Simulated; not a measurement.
All-electron atom: Bk LXXIV in [Ar] 3d6. All-electron calculation, scalar-relativistic Kohn-Sham, SCAN, spin-polarised, spherical densities, finite nucleus; open shells are filled with parallel spins first (spin-orbit coupling, left out, can overturn this in heavy ions); meta-GGA in the generalised Kohn-Sham scheme; Fermi nuclear charge, rms radius 5.82 fm (estimated from 0.836 A^(1/3) + 0.57 fm). Program: a radial shooting solver on a logarithmic mesh with Libxc functionals.

Normalised radial functions P(r) = r R(r), r in bohr:

r         3d down
0.001475   0.0004
0.002097   0.0010
0.002982   0.0026
0.004207   0.0063
0.005981   0.0157
0.008505   0.0386
0.012      0.0908
0.01706    0.2102
0.02426    0.4592
0.03449    0.9225
0.04865    1.6259
0.06917    2.4639
0.09836    2.9637
0.1387     2.6044
0.1973     1.4631
0.2805     0.4352
0.3989     0.0523
0.5626     0.0019
0.8        0.0000

3d down: eigenvalue -9243.1 eV, 0 radial nodes, <r> = 0.122 bohr, 90 % of the charge inside 0.187 bohr.

Empty levels of this run are not shown, since the potential may be unsettled where no density lies.

The calculation behind this took 0.18 s of wall time on one thread (processor not recorded).
